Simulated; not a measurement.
Species: Hg IV. Configuration: [Kr] 4d10 4f14 5s2 5p(1/2: 1, 3/2: 4) 5d10 (not the ground configuration).

All-electron calculation, Dirac Kohn-Sham, BLYP, spin-unpolarised, spherical densities, finite nucleus; Fermi nuclear charge, rms radius 5.4648 fm. Program: a radial shooting solver on a logarithmic mesh with Libxc functionals.

Energy parts (hartree):
total: -19653.3617
kinetic: 22655.9839
electron-nucleus: -49461.8137
Hartree: 7525.8996
exchange-correlation: -373.4316

Orbitals (lengths in bohr, moments of r in powers of bohr; <r^-3> diverges for s and p1/2; r(max) is where P^2 peaks):
| orbital | occ. | eigenvalue (hartree) | <1/r> | <r^-3> | r(max) |
|---|---|---|---|---|---|
| 1s1/2 | 2 | -3051.796 | 97.51 | - | 0.01022 |
| 2s1/2 | 2 | -541.6322 | 24.02 | - | 0.05937 |
| 2p1/2 | 2 | -519.9250 | 23.99 | - | 0.04361 |
| 2p3/2 | 4 | -448.3281 | 19.41 | 21440 | 0.05110 |
| 3s1/2 | 2 | -129.5765 | 8.814 | - | 0.1670 |
| 3p1/2 | 2 | -119.7542 | 8.730 | - | 0.1558 |
| 3p3/2 | 4 | -103.8966 | 7.537 | 5011 | 0.1710 |
| 3d3/2 | 4 | -87.55998 | 7.436 | 876.7 | 0.1330 |
| 3d5/2 | 6 | -84.16156 | 7.166 | 723.3 | 0.1372 |
| 4s1/2 | 2 | -29.56640 | 3.735 | - | 0.3762 |
| 4p1/2 | 2 | -25.34761 | 3.626 | - | 0.3741 |
| 4p3/2 | 4 | -21.51656 | 3.212 | 1215 | 0.4052 |
| 4d3/2 | 4 | -14.60315 | 3.012 | 191.3 | 0.3975 |
| 4d5/2 | 6 | -13.88862 | 2.917 | 154.3 | 0.4071 |
| 5s1/2 | 2 | -5.67173 | 1.534 | - | 0.8263 |
| 4f5/2 | 6 | -4.98884 | 2.557 | 32.79 | 0.3641 |
| 4f7/2 | 8 | -4.83428 | 2.520 | 31.12 | 0.3686 |
| 5p1/2 | 1 | -4.26599 | 1.412 | - | 0.8697 |
| 5p3/2 | 4 | -3.57551 | 1.261 | 215.6 | 0.9472 |
| 5d3/2 | 4 | -1.64807 | 0.9734 | 21.72 | 1.118 |
| 5d5/2 | 6 | -1.56910 | 0.9391 | 17.06 | 1.151 |

The highest occupied level is 5d5/2 at -42.697 eV. The density falls to 0.001 e/bohr^3 at r = 3.26 bohr. The electron density at the nucleus is 2.324e+06 e/bohr^3.

The calculation behind this took 0.17 s of wall time on one thread (processor not recorded).
